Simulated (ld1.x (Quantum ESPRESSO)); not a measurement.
## Building the PAW potential for neptunium (Np) (PBEsol, fully relativistic).

neptunium, PAW, made with ld1.x (Quantum ESPRESSO) 7.5 (PBEsol, fully relativistic). Core [Xe] 4f14 5d10, reference 5f4 6s2 6p6 6d1 7s1.5 7p0.5. Waves: 6s (bound): rcut 0.45, rcutus 0.60 bohr; 7s (bound): rcut 0.45, rcutus 0.60 bohr; 6p (bound): rcut 2.45, rcutus 2.70 bohr; 7p (bound): rcut 2.45, rcutus 2.70 bohr; 6d (bound): rcut 3.60, rcutus 4.30 bohr; 6d channel at 0.8 Ry: rcut 3.60, rcutus 4.30 bohr; 5f (bound): rcut 1.10, rcutus 1.45 bohr; 5f channel at 0.5 Ry: rcut 1.10, rcutus 1.45 bohr. Local part: all-electron potential smoothed inside 3.25 bohr (lloc = -1). Core correction: Bessel-smoothed model core, default radius (core density twice the valence density). Augmentation charge: BESSEL, radius 0.35 bohr.

Open shells are filled in proportion to 2j + 1 (rel_dist='average').

(1) Does the generator finish with these settings?

## Answers

(1) No. ld1.x (Quantum ESPRESSO) 7.5 stopped with "new_paw_hamiltonian: negative rho": the pseudo-density turned negative during the self-consistent test, most likely because a state had been found with a wrong node count and its wave set to zero before. The 6s radius of 0.60 bohr lies inside the outermost node of the all-electron wave at 0.76 bohr. Before that it printed "Warning: n=1, l=0 expected 0 nodes, found 2".

Cost: the run behind this lasted 1.2 s of wall time on one thread (processor not recorded).
